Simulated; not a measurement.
`C#CC[SiH2]F` + `O[SiH2]S` → `O[SiH2]S[SiH2]F` + `C#CC`  (ligand exchange at the Si–C bond)

Computed with an electronic-structure code on PBE0-D4/def2-TZVP structures; ΔE is electronic, products minus reactants. CCSD(T)/CBS is the MP2 limit (def2-TZVPP, def2-QZVPP) plus CCSD(T) − MP2 in def2-TZVPP, frozen cores. This one scheme is used for every species. DFT in def2-TZVPP. B3LYP here is the variant with VWN-RPA as its local correlation; programs differ in this. One conformer a species, not always the lowest.

Is it downhill or uphill in electronic energy at CCSD(T)/CBS, and by how much? (An estimate is asked.)

The calculation gave: Downhill: ΔE = -67.3 kJ/mol.

What do these levels give: revPBE-D4, r2SCAN-D4, B3LYP-D4, r2SCAN0-D4, B2PLYP, PBE0, r2SCANh, BHLYP, LC-ωPBE, CCSD/def2-SVP, MP2/def2-TZVPP, CCSD/CBS(def2)? (Estimate.)

Computed: revPBE-D4 -69.1, r2SCAN-D4 -69.6, B3LYP-D4 -67.2, r2SCAN0-D4 -69.6, B2PLYP -65.1, PBE0 -67.3, r2SCANh -69.0, BHLYP -64.4, LC-ωPBE -65.5, CCSD/def2-SVP -61.3, MP2/def2-TZVPP -66.9, CCSD/CBS(def2) -66.2 kJ/mol.

Largest T1 diagnostic among the species: 0.012.

The D4 term adds −3.7 kJ/mol with B3LYP and −2.0 kJ/mol with PBE0; it sums over pairs of atoms, weighted by their polarisabilities, and B3LYP, whose exchange is more repulsive, gets the larger term. At CCSD(T), def2-SVP lies +5.6 kJ/mol from the extrapolated value and def2-TZVPP +3.4 kJ/mol. Leaving LDA and LC-ωPBE aside and taking each functional with its dispersion term where it has one, the values, not all of them listed here, spread over 5.7 kJ/mol, from B97M-V to CAM-B3LYP-D4.

Wall-clock times of runs on species here (7 to 10 atoms): revPBE-D4/def2-TZVPP single point (4 runs), 0.6 to 3.2 s each; PBE0-D4/def2-TZVPP single point (4 runs), 0.75 to 4.7 s each; B97M-V/def2-TZVPP single point (4 runs), 2.2 to 12 s each; PBE0-D4/def2-TZVP vibrational analysis (4 runs), 21 s to 2.3 min each. They ran on 2 to 4 threads of various AMD EPYC, Arm Neoverse and Intel Xeon processors (where recorded). Some hosts were shared, so the times are rough. The program was a development build.
